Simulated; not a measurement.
Problem. These are the eigenvalues of the occupied orbitals of an atom or ion with whole-number occupations (Ry). Method: scalar-relativistic Kohn-Sham, PBEsol, spin-polarised, spherical densities, finite nucleus; Fermi nuclear charge, rms radius of each element as measured or else 0.836 A^(1/3) + 0.57 fm; computed with a radial shooting solver on a logarithmic mesh with Libxc functionals.

orbital  eigenvalue
1s up     -8835.629
1s down   -8835.620
2s up     -1904.056
2s down   -1903.674
2p up     -1636.409
2p down   -1636.079
3s up     -693.3434
3s down   -692.8805
3p up     -617.7990
3p down   -617.3503
3d up     -556.3936
3d down   -555.8388

Which element is it, and in what charge state? The configuration may be excited. Open shells, if any, are filled with parallel spins first.

Solution. Z = 92, uranium, charge +65: U65+ in [Ar] 3d9. The list shows which subshells hold electrons but not how many an open one holds; the 1s level, -4417.8 hartree, gives Z - s = 94.0 by -(Z - s)^2/2, which with screening and relativity narrows Z to a few neighbours, and the depths of the outer levels then fix element, charge and occupations together.

Cost: the calculation behind this needed 0.15 s of wall time on one thread (processor not recorded).
